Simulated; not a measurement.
Species: neutral copernicium. Configuration: [Rn] 5f12 6d10 7s2 7p2 (a chosen configuration; the ground configuration is not known). Method: Dirac Kohn-Sham, PBE, spin-unpolarised, spherical densities, finite nucleus; open shells fill j = l - 1/2 first; Fermi nuclear charge, rms radius 6.07 fm (estimated from 0.836 A^(1/3) + 0.57 fm); computed with a radial shooting solver on a logarithmic mesh with Libxc functionals.

Normalised radial functions P(r) = r R(r) (large component), r in bohr:

r,6d5/2,7s1/2
0.001206,0.0000,0.0617
0.001688,0.0001,0.0691
0.002343,0.0002,0.0742
0.003253,0.0004,0.0750
0.004552,0.0011,0.0682
0.006319,0.0026,0.0503
0.008842,0.0063,0.0176
0.01227,0.0144,-0.0275
0.01704,0.0311,-0.0761
0.02384,0.0640,-0.1055
0.0331,0.1170,-0.0817
0.04632,0.1865,0.0124
0.0643,0.2324,0.1227
0.08926,0.1823,0.1282
0.1249,-0.0238,-0.0448
0.1734,-0.2679,-0.1980
0.2426,-0.2556,-0.0351
0.3368,0.1326,0.2540
0.4676,0.4569,0.1141
0.6543,0.1711,-0.3352
0.9083,-0.4975,-0.2824
1.271,-0.8905,0.3277
1.764,-0.7710,0.7554
2.449,-0.4400,0.6881
3.427,-0.1699,0.3684
4.758,-0.0447,0.1237
6.658,-0.0067,0.0227
9.242,-0.0005,0.0020
12.83,0.0000,0.0001

6d5/2: eigenvalue -13.227 eV, 3 radial nodes at r = 0.121, 0.307, 0.715 bohr, <r> = 1.63 bohr, 90 % of the charge inside 2.45 bohr. 7s1/2: eigenvalue -12.626 eV, 6 radial nodes at r = 0.0101, 0.0447, 0.117, 0.251, 0.509, 1.08 bohr, <r> = 2.28 bohr, 90 % of the charge inside 3.32 bohr.

The calculation behind this took 0.2 s of wall time on one thread (processor not recorded).
